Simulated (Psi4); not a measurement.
The aim was a calculation of H9NSi3, triplet, geometry from GFN2-xTB (a higher spin typed on purpose: for a closed-shell molecule this is an excited state) with MP2/STO-3G run with Psi4 1.11.

The Psi4 input:
```
memory 2 GB

molecule {
0 3
Si    0.29588846    1.70251023    0.48373777
N    -0.00000000    0.00000000    0.00000000
Si   -1.65400544   -0.53010415   -0.45094223
Si    1.35811698   -1.17240608   -0.03279554
H    -1.01382701    2.33135297    0.38956111
H     0.85534829    1.52194590    1.82432035
H     1.30231079    2.10473084   -0.50017945
H    -1.95043645    0.38073295   -1.55785906
H    -1.49893954   -1.94102467   -0.77486335
H    -2.39739895   -0.20205199    0.76664074
H     0.87160691   -2.19407132    0.89578860
H     1.31856941   -1.61128638   -1.42871119
H     2.51276655   -0.39032830    0.38530224
}

set {
  basis sto-g
  reference uhf
}

energy('mp2')
print_variables()
```

What the program printed (banner, timings and long lists left out):

```

Traceback (most recent call last):
  File "psi4", line 375, in <module>
  File "<string>", line 34, in <module>
  File "site-packages/psi4/driver/driver.py", line 533, in energy
  File "site-packages/psi4/driver/procrouting/proc.py", line 167, in select_mp2
  File "site-packages/psi4/driver/procrouting/proc.py", line 4366, in run_dfmp2
  File "site-packages/psi4/driver/procrouting/proc.py", line 1934, in scf_helper
  File "site-packages/psi4/driver/p4util/python_helpers.py", line 229, in _core_wavefunction_build
  File "site-packages/psi4/driver/p4util/python_helpers.py", line 169, in _pybuild_basis
  File "site-packages/psi4/driver/qcdb/libmintsbasisset.py", line 722, in pyconstruct
  File "site-packages/psi4/driver/qcdb/libmintsbasisset.py", line 976, in construct

psi4.driver.qcdb.exceptions.BasisSetNotFound: BasisSet::construct: Unable to find a basis set for atom 1 for key BASIS among:
  Shell Entries: ['SI']
  Basis Sets: [('STO-G', 'STO-G', None)]
  File Path: tmp916o9tsr, tmp916o9tsr, basis
  Input Blocks:

Printing out the relevant lines from the Psithon --> Python processed input file:
    H     2.51276655   -0.39032830    0.38530224
    """)
    core.IO.set_default_namespace("")
    core.set_global_option("BASIS", "sto-g")
    core.set_global_option("REFERENCE", "uhf")
--> energy('mp2')
    print_variables()

!----------------------------------------------------------------------------------!
!                                                                                  !
!  BasisSet::construct: Unable to find a basis set for atom 1 for key BASIS among: !
!   Shell Entries: ['SI']                                                          !
!   Basis Sets: [('STO-G', 'STO-G', None)]                                         !
!   File Path: tmp916o9tsr,       !
!     tmp916o9tsr,                !
!     basis                                          !
!   Input Blocks:                                                                  !
!                                                                                  !
!----------------------------------------------------------------------------------!

QcdbException BasisSetNotFound: BasisSet::construct: Unable to find a basis set for atom 1 for key BASIS among:
  Shell Entries: ['SI']
  Basis Sets: [('STO-G', 'STO-G', None)]
  File Path: tmp916o9tsr, tmp916o9tsr, basis
  Input Blocks:
```

Q: Why isn't this the intended calculation, and what should change?

A: The basis name is misspelt as sto-g. The program stops before any SCF cycle: `psi4.driver.qcdb.exceptions.BasisSetNotFound: BasisSet::construct: Unable to find a basis set for atom 1 for key BASIS among:`. Mend: type STO-3G.
```diff
 set {
-  basis sto-g
+  basis sto-3g
   reference uhf
```
The mended run converges to -915.73875 Eh.
